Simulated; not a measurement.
Task: These are the eigenvalues of the occupied orbitals of an atom or ion with whole-number occupations (eV). All-electron calculation, scalar-relativistic Kohn-Sham, PBE, spin-unpolarised, spherical densities, point nucleus. Program: a radial shooting solver on a logarithmic mesh with Libxc functionals.

orbital  eigenvalue
1s        -139376.0
2s        -26819.31
2p        -21600.84
3s        -6925.445
3p        -5503.074
3d        -4418.101
4s        -1836.931
4p        -1374.450
4d        -961.1783
4f        -540.5556
5s        -419.6522
5p        -272.1102
5d        -131.4715
6s         -58.1645
6p         -24.5275
5f          -4.5292
7s          -4.0085

Which element is it, and in what charge state? The configuration may be excited.

Result: Z = 99, einsteinium, charge 0: Es in [Rn] 5f11 7s2. The list shows which subshells hold electrons but not how many an open one holds; the 1s level, -5122 hartree, gives Z - s = 101.2 by -(Z - s)^2/2, which with screening and relativity narrows Z to a few neighbours, and the depths of the outer levels then fix element, charge and occupations together.

Time and hardware: the calculation behind this took 0.17 s of wall time on one thread (processor not recorded).
